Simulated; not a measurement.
Start from `OC(O)C[SiH3]` and change one atom or group to get `OC(O)I`.

PBE0-D4/def2-TZVP geometries, multiplicity 1. Each molecule was computed in one conformer, which needn't be the lowest.

Elements past krypton have def2 core potentials.

```csv
property,`OC(O)C[SiH3]`
HOMO–LUMO gap (PBE/def2-TZVPP) / eV,6.39
"ideal-gas entropy at 298 K and 1 bar (rigid rotor, harmonic PBE0-D4/def2-TZVP) / J/(mol·K)",339
HOMO energy (PBE/def2-TZVPP) / eV,-6.57
size of the dipole moment (ωB97M-V/def2-TZVPP) / D,0.54
HOMO–LUMO gap (PBE0/def2-TZVPP) / eV,8.90
HOMO–LUMO gap (B3LYP/def2-TZVPP) / eV,8.37
```

Task: What does the change do to each property? (An estimate is asked.)

Result: the program gave:
| property | `OC(O)I` | shift |
| --- | --- | --- |
| HOMO–LUMO gap (PBE/def2-TZVPP) / eV | 4.24 | -2.15 |
| ideal-gas entropy at 298 K and 1 bar (rigid rotor, harmonic PBE0-D4/def2-TZVP) / J/(mol·K) | 313 | -26 |
| HOMO energy (PBE/def2-TZVPP) / eV | -6.12 | 0.45 |
| size of the dipole moment (ωB97M-V/def2-TZVPP) / D | 2.33 | 1.79 |
| HOMO–LUMO gap (PBE0/def2-TZVPP) / eV | 6.35 | -2.55 |
| HOMO–LUMO gap (B3LYP/def2-TZVPP) / eV | 5.83 | -2.54 |

With PBE0 the HOMO rises by 0.94 eV and the LUMO falls by 1.62 eV, so the gap narrows by about 2.56 eV. PBE moves the HOMO by 0.45 eV and ωB97M-V by 1.18 eV. The zero-point energy changes by -141.2 kJ/mol with -18 modes. Dipoles are sizes alone; their direction can turn.

B3LYP here is the variant with VWN-RPA as its local correlation; programs differ in this.

Spin–orbit coupling is left out; it splits and shifts lone-pair levels of the heavy atoms by tenths of an eV.

Positive LUMOs are unbound, so they and the gaps depend on the basis.

Wall times of runs on species here (7 to 13 atoms): PBE0-D4/def2-TZVPP single point (2 runs), 1.7 to 5.5 s each; B97M-V/def2-TZVPP single point (2 runs), 4.5 to 12 s each; wB97M-V/def2-TZVPP single point (2 runs), 6 to 17 s each; PBE0-D4/def2-TZVP relaxation (2 runs), 17 to 31 s each; PBE0-D4/def2-TZVP vibrational analysis (2 runs), 61 s to 3.5 min each. They ran on 2 to 4 threads of Arm Neoverse V1 or Intel Xeon Platinum 8581C (where recorded). Some hosts were shared, and the program was a development build.
